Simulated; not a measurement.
Reactions of CH2I2, SMILES `ICI`.

Program: an electronic-structure code. Geometries: PBE0-D4/def2-TZVP. ΔE: electronic, gas phase. CCSD(T)/CBS adds triple-zeta CCSD(T) − MP2 to the extrapolated MP2 energy (def2 sets, frozen cores). This one scheme is used for every species, atoms too. Functionals use def2-TZVPP. Open shells (•) are unrestricted, without spin–orbit coupling. Spin–orbit coupling would lower the free atoms: a little for C; strongly for I. def2 core potentials past Kr. Bonds to Br, I are less sure, by a few kJ/mol each and by 10 to 20 or more in all where they break to atoms, as the def2 sets lack core-valence functions. Scalar relativity is left out up to krypton. Each species was taken in one conformer, which may not be the lowest.

| reaction | revPBE-D4 (kJ/mol) | CCSD/CBS(def2) (kJ/mol) |
| --- | --- | --- |
| `ICI` + HBr → `BrCI` + HI | 9 | 14 |
| `ICI` + `F[C](F)F`• → `I[CH]I`• + `FC(F)F` | -35 | -42 |
| `ICI` → C• + 2 H• + 2 I• | 1366 | 1345 |
| `ICI` + H–F → `FCI` + HI | 32 | 45 |
| `ICI` → `I[CH]I`• + H• | 408 | 436 |
| `ICI` + H₂ → `CI` + HI | -69 | -82 |
| `ICI` + `[SiH3]`• → `I[CH]I`• + SiH₄ | 30 | 29 |
| `ICI` + `O=CO` → `O=COCI` + HI | 25 | 32 |
| `ICI` → `[CH2]I`• + I• | 246 | 249 |
| `ICI` → `[CH2]` (triplet) + I₂ | 361 | 354 |

Q: Give the CCSD(T)/CBS values in the same order. (Best estimate.)

A: the program gave: 15, -41, 1380, 49, 438, -75, 31, 33, 265, 370 kJ/mol.

Largest T1 diagnostic: 0.016, for `O=CO`.

Wall times of runs on species here (2 to 8 atoms): revPBE-D4/def2-TZVPP single point (18 runs), 0.1 to 3.9 s each; PBE-D4/def2-TZVPP single point (18 runs), 0.1 to 3.8 s each; PBE0-D4/def2-TZVP relaxation (18 runs), 0.15 to 45 s each; PBE0-D4/def2-TZVP vibrational analysis (18 runs), 0.15 to 82 s each. They ran on 2 to 4 threads of various AMD EPYC and Arm Neoverse processors (where recorded). Some hosts were shared, and the program was a development build.
